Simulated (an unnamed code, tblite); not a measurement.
Forces on trans-PtMe(PMe3)2Cl (C7H21ClP2Pt) at its PBE0-D4/def2-SVP geometry. Total charge 0; singlet.

In the def2 sets Pt takes a core potential; there is no spin–orbit coupling. The xTB rows come from tblite.

GFN1-xTB (tblite), largest force 1.20 eV/Å:

```xyz
32
positions Å, forces eV/Å
Pt    0.005   -0.016   -0.020   -0.071    0.114    0.050
C     1.273   -1.495   -0.662    0.333   -0.281   -0.108
H     0.771   -2.447   -0.889    0.190    0.511    0.140
H     2.036   -1.707    0.110   -0.450    0.174   -0.443
H     1.809   -1.189   -1.579   -0.307   -0.108    0.534
P     1.688    1.551    0.021   -0.769   -0.920   -0.074
C     3.377    1.083   -0.495    0.460    0.065   -0.093
C     1.292    3.002   -1.011    0.005    0.292   -0.113
C     1.907    2.249    1.692    0.083    0.203    0.230
H     4.068    1.934   -0.390   -0.072   -0.355   -0.088
H     3.363    0.755   -1.545    0.057    0.105    0.321
H     3.733    0.245    0.121   -0.060    0.273   -0.201
H     1.243    2.697   -2.066   -0.001    0.169    0.321
H     0.297    3.351   -0.699    0.346    0.016   -0.182
H     2.040    3.801   -0.889   -0.352   -0.154   -0.133
H     0.916    2.591    2.024    0.389   -0.041    0.009
H     2.254    1.460    2.374   -0.114    0.305   -0.166
H     2.625    3.083    1.692   -0.281   -0.240    0.164
Cl   -1.468    1.785    0.771    0.292   -0.364   -0.159
P    -1.867   -1.352    0.057    1.046    0.550   -0.095
C    -3.209   -0.689   -0.986   -0.283    0.054   -0.108
C    -1.770   -3.114   -0.420   -0.164   -0.436   -0.078
C    -2.592   -1.390    1.730   -0.209   -0.032    0.225
H    -4.143   -1.256   -0.851    0.224    0.308   -0.138
H    -2.902   -0.723   -2.041   -0.165    0.043    0.322
H    -3.348    0.363   -0.694   -0.084   -0.339   -0.177
H    -1.436   -3.198   -1.465   -0.122   -0.026    0.331
H    -1.040   -3.632    0.218   -0.254    0.115   -0.218
H    -2.753   -3.598   -0.314    0.357   -0.013   -0.085
H    -1.889   -1.877    2.421   -0.275    0.172   -0.167
H    -2.723   -0.343    2.042   -0.040   -0.389    0.018
H    -3.556   -1.922    1.742    0.293    0.230    0.159
```

GFN2-xTB (tblite), largest force 0.77 eV/Å:

```
Pt -0.138 0.202 0.098
C 0.247 -0.404 -0.179
H 0.187 0.331 0.084
H -0.265 0.123 -0.238
H -0.183 -0.054 0.323
P -0.572 -0.522 -0.018
C 0.466 0.017 -0.104
C -0.017 0.248 -0.124
C 0.059 0.151 0.227
H -0.205 -0.269 -0.034
H 0.002 0.152 0.355
H -0.121 0.321 -0.186
H 0.024 0.094 0.315
H 0.351 -0.036 -0.115
H -0.258 -0.235 -0.029
H 0.359 -0.050 -0.070
H -0.095 0.240 -0.207
H -0.248 -0.248 0.007
Cl 0.231 -0.279 -0.121
P 0.611 0.449 -0.026
C -0.232 0.067 -0.122
C -0.134 -0.460 -0.088
C -0.153 -0.021 0.222
H 0.285 0.203 -0.032
H -0.096 0.001 0.315
H -0.033 -0.353 -0.108
H -0.156 0.046 0.339
H -0.277 0.181 -0.179
H 0.303 0.137 -0.035
H -0.215 0.138 -0.209
H -0.024 -0.364 -0.064
H 0.295 0.193 0.002
```

PBE0-D4/def2-TZVP (unnamed code), largest force 0.33 eV/Å:

```
Pt -0.188 0.248 0.112
C 0.191 -0.242 -0.104
H 0.129 0.261 0.069
H -0.209 0.070 -0.208
H -0.146 -0.065 0.251
P -0.008 -0.032 -0.002
C 0.053 -0.023 -0.020
C -0.033 0.025 -0.023
C -0.019 0.010 0.043
H -0.182 -0.223 -0.027
H 0.006 0.087 0.275
H -0.090 0.222 -0.160
H 0.021 0.083 0.276
H 0.284 -0.056 -0.105
H -0.197 -0.206 -0.032
H 0.292 -0.070 -0.061
H -0.084 0.211 -0.180
H -0.188 -0.216 0.001
Cl 0.157 -0.187 -0.084
P 0.029 0.007 -0.005
C -0.020 0.036 -0.023
C 0.013 -0.059 -0.018
C -0.005 0.019 0.042
H 0.241 0.149 -0.035
H -0.085 0.002 0.276
H -0.001 -0.293 -0.099
H -0.090 0.021 0.271
H -0.193 0.134 -0.164
H 0.255 0.127 -0.027
H -0.189 0.122 -0.182
H 0.008 -0.304 -0.056
H 0.250 0.139 -0.002
```

Wall-clock, with 32 atoms in the input: PBE0-D4/def2-TZVP single point in the unnamed code, 35 s on 6 threads, on Intel Xeon at 2.7 GHz. Time covers all that its run computed. The hosts were shared with other jobs. The unnamed code was a development build.
